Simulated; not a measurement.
Geometry optimisation, UKS PBE/def2-SVP.

Input:

```yaml
crystal:
  periodic: [false, false, false]
  atoms:
    - { symbol: Ta, position_ang: [0.0, 0.0, 0.0] }
    - { symbol: F, position_ang: [2.18, 0.0, 0.0] }
    - { symbol: O, position_ang: [0.0, 0.0, 2.02] }
    - { symbol: H, position_ang: [-0.2547, -0.9174, 2.3571] }
    - { symbol: F, position_ang: [0.0, 0.0, -1.93] }
    - { symbol: F, position_ang: [-0.965, 1.6714, 0.0] }
    - { symbol: Cl, position_ang: [-1.235, -2.139, 0.0] }
    - { symbol: O, position_ang: [3.71, 0.0, 0.0] }
    - { symbol: H, position_ang: [4.0471, -0.9152, 0.2625] }
magnetization:
  spin_polarized: true
  initial_magnetization: 1
basis:
  gaussian: { orbitals: def2-SVP }
hamiltonian:
  xc: pbe
relax:
  f_tol: 0.15
  max_steps: 25
  restrain:
    - { distance: [1, 7], at: 2.43, k: 30.0 }
    - { distance: [0, 1], at: 1.93, k: 30.0 }
output:
  orbitals: {}
```

Run as:

```bash
$ dft run input.yaml --threads 4 --pin off --max-ram 5120MiB --backend cpu --events-out ev --progress --plain --runs-dir out
```

Where does it end, and by what steps?

The run ended unconverged. The restraints hold the end off the free minimum; the threshold counts their pulls, which the force column leaves out. Restrained pairs: F2–O8 (1.53 → 2.44 Å), Ta1–F2 (2.18 → 1.93 Å). After 24 steps the energy has fallen by 4.250 eV (the restraints' own energy left out); F2 moved furthest, 1.88 Å.

| step | energy less start (eV) | largest force component (eV/Å) | accepted |
| --- | --- | --- | --- |
| 0 | 0.0000 | 7.620 | yes |
| 1 | -2.1570 | 4.510 | yes |
| 2 | -2.8763 | 1.732 | yes |
| 3 | -3.0655 | 1.188 | yes |
| 4 | -3.1064 | 1.380 | yes |
| 5 | -3.2020 | 0.849 | yes |
| 6 | -3.2375 | 0.781 | yes |
| 7 | -3.2664 | 0.812 | yes |
| 8 | -3.2902 | 0.749 | yes |
| 9 | -3.2038 | 1.866 | no |
| 10 | -3.3072 | 0.723 | yes |
| 11 | -3.3178 | 0.758 | yes |
| 12 | -3.3213 | 0.739 | yes |
| 13 | -3.3513 | 0.776 | yes |
| 14 | -3.3933 | 0.644 | yes |
| 15 | -3.4406 | 0.729 | yes |
| 16 | -3.4586 | 1.574 | yes |
| 17 | -3.5822 | 0.984 | yes |
| 18 | -3.6999 | 0.720 | yes |
| 19 | -3.8449 | 0.528 | yes |
| 20 | -4.0177 | 0.603 | yes |
| 21 | -4.1655 | 1.110 | yes |
| 22 | -4.1931 | 0.706 | yes |
| 23 | -4.2354 | 0.569 | yes |
| 24 | -4.2501 | 0.298 | yes |

```xyz
9
Properties=species:S:1:pos:R:3
Ta 0.391 -0.314 -0.027
F 1.629 -1.793 -0.097
O 0.351 -0.447 1.891
H 0.571 -0.292 2.824
F 0.852 -0.005 -1.847
F -0.108 1.514 0.069
Cl -1.632 -1.425 -0.404
O 2.364 0.475 0.402
H 3.063 -0.012 -0.102
```

Time of the run: 70 s on 4 threads of Intel(R) Xeon(R) 6975P-C (Granite Rapids), with other jobs on the host, peak memory 0.38 GiB.
